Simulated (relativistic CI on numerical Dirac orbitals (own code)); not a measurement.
Method of calculation: Dirac-Coulomb-Breit CI, KLI orbitals optimised for each configuration, model QED, unscaled Slater integrals (own radial code, finite nucleus).

Configuration list (outside the closed core [Ar] 3d10): 4s²4p⁶4d, 4s²4p⁶4f, 4s²4p⁵4d², 4s²4p⁵4d4f, 4s4p⁶4d², 4s4p⁶4d4f, 4s²4p⁶5s, 4s²4p⁶5p, 4s²4p⁶5d, 4s²4p⁵4d5s, 4p⁶4d²4f, 4s²4p⁶5f, 4s4p⁶4f5s, 4s²4p⁵4d5p, 4s²4p⁶5g, 4s²4p⁵4d5d, 4s4p⁶4d5s, 4p⁶4d³, 4p⁵4d⁴, 4p⁵4d³4f, 4p⁶4d4f², 4p⁶4f³, 4p⁵4d²4f², 4p⁵4d4f³, 4p⁶4f²5s, 4s4p⁶4f², 4s4p⁵4f³, 4s4p⁶4f5p, 4s4p⁵4f²5p, 4p⁶4f²5p. Double excitations out of closed p, d and f shells are left out; levels of such configurations are missing from the list, as are those of other unlisted configurations, and high levels can miss mixing partners. These lack a partner that the ground configuration has and come out too high: 4s²4p⁵4d5s, 4s²4p⁵4d5p, 4s²4p⁵4d5d, 4s²4p⁶5d, 4s²4p⁶5f.

At this charge energies of transitions that change n are usually good to better than 1 %, and those within a shell (Δn = 0) to a few per cent.

Outline of the computed level scheme of Rf LXVIII. Lowest level of each configuration: 4s²4p⁶4d ²D3/2 at 0.000 eV; 4s²4p⁵4d² ⁴D°3/2 at 267.707 eV; 4s²4p⁶4f ²F°5/2 at 458.901 eV; 4s²4p⁵4d4f ⁴G5/2 at 686.206 eV.

Some strong electric-dipole decays among the lowest 45 levels: 4s²4p⁶4f ²F°5/2 → 4s²4p⁶4d ²D3/2 (6.0e+12 s⁻¹); 4s²4p⁵4d² ²D°5/2 → 4s²4p⁶4d ²D5/2 (5.1e+12 s⁻¹); 4s²4p⁵4d² ²P°1/2 → 4s²4p⁶4d ²D3/2 (4.4e+12 s⁻¹); 4s²4p⁵4d² ²P°3/2 → 4s²4p⁶4d ²D5/2 (3.8e+12 s⁻¹); 4s²4p⁵4d² ²D°3/2 → 4s²4p⁶4d ²D3/2 (3.7e+12 s⁻¹); 4s²4p⁵4d4f ²H9/2 → 4s²4p⁵4d² ²G°7/2 (2.7e+12 s⁻¹); 4s²4p⁵4d² ²F°7/2 → 4s²4p⁶4d ²D5/2 (2.6e+12 s⁻¹); 4s²4p⁵4d4f ⁴G7/2 → 4s²4p⁵4d² ⁴F°5/2 (2.1e+12 s⁻¹).

LS names give the leading component of a level, which can be under half, so a name can repeat, a term be missing and a line seem to break the LS rules.

Time and hardware: the calculation behind this took 22 s (wall time) on one thread of Arm Neoverse N1. The host was shared with other jobs.
